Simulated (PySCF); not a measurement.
Assignment exercise: C7H6N2

Geometry:
| atom | x (Å) | y (Å) | z (Å) |
| --- | --- | --- | --- |
| C1 | 2.088 | 0.537 | 0.049 |
| C2 | 1.923 | -0.881 | -0.038 |
| C3 | 0.679 | -1.430 | -0.060 |
| N4 | -0.422 | -0.611 | 0.004 |
| C5 | -1.758 | -0.895 | 0.000 |
| N6 | -2.483 | 0.200 | 0.078 |
| C7 | -1.622 | 1.242 | 0.133 |
| C8 | -0.308 | 0.785 | 0.090 |
| C9 | 0.991 | 1.351 | 0.112 |
| H10 | 3.093 | 0.961 | 0.066 |
| H11 | 2.792 | -1.538 | -0.088 |
| H12 | 0.483 | -2.501 | -0.125 |
| H13 | -2.131 | -1.917 | -0.060 |
| H14 | -1.959 | 2.276 | 0.202 |
| H15 | 1.088 | 2.436 | 0.179 |

Computational details: J: B3LYP/pcJ-1 (without the spin–dipole term), σ from GIAO-B97-2/pcSseg-1, structure optimised with PBE0-D3(BJ)/def2-SVP, in PySCF (no solvent, no relativistic terms, a single conformation).

Chemical shifts δ = σref − σ; TMS for $^{13}$C, $^{1}$H, all at this level.

Task: Assign these signals to the numbered atoms. $^{13}$C{$^{1}$H} NMR (computed): δ 131.9 (C), 126.4 (CH), 123.4 (CH), 122.8 (CH), 122.0 (CH), 119.8 (CH), 115.1 (CH).

Result: 
131.9 → C8, ring-fusion aromatic carbon
126.4 → C5, aromatic CH between two ring heteroatoms
123.4 → C3, aromatic CH next to a ring nitrogen
122.8 → C7, aromatic CH next to a ring nitrogen
122.0 → C9, aromatic CH
119.8 → C1, aromatic CH
115.1 → C2, aromatic CH

C3 and C7; C7 and C9 lie closer than the usual error of such a calculation, so a measured spectrum could show them in the other order.

Task: Assign these signals to the numbered atoms. $^{1}$H NMR (400 MHz, computed): δ 7.93 (s, 1H), 7.79 (dt, J = 8.2, 1.3 Hz, 1H), 7.58 (d, J = 1.2 Hz, 1H), 7.45 (dd, J = 10.2, 1.4 Hz, 1H), 6.65 (dd, J = 10.2, 7.2 Hz, 1H), 6.51 (dd, J = 8.2, 7.2 Hz, 1H).

Result: 
| δ (ppm) | atoms | environment | reason |
| --- | --- | --- | --- |
| 7.93 | H13 | hydrogen on an aromatic CH between two ring heteroatoms | the ring current deshields protons in the ring plane |
| 7.79 | H12 | hydrogen on an aromatic CH next to a ring nitrogen | aromatic region |
| 7.58 | H14 | hydrogen on an aromatic CH next to a ring nitrogen | – |
| 7.45 | H15 | hydrogen on an aromatic CH | the ring current deshields protons in the ring plane |
| 6.65 | H10 | hydrogen on an aromatic CH | – |
| 6.51 | H11 | hydrogen on an aromatic CH | – |

Multiplet labels drop couplings under 1 Hz and merge nearly equal ones. Unscaled 3J(H,H) at this level run about 10 % above measured values. Shifts are as computed. Against solution values, carbons near 30 ppm lie about +1 ppm off and those near 130 ppm about +2 ppm. Of 1211 compounds with measured shifts, 218 miss one by over three times the rms of a fit or turn the order of signals round; such compounds aren't used in these exercises.

Wall-clock times with 15 atoms in the input: B97-2/pcSseg-1 NMR shielding, 21 s; B3LYP/pcJ-1 indirect spin-spin coupling, 46 s. They ran on one thread (processor not recorded). Each time covers all that its run computed.
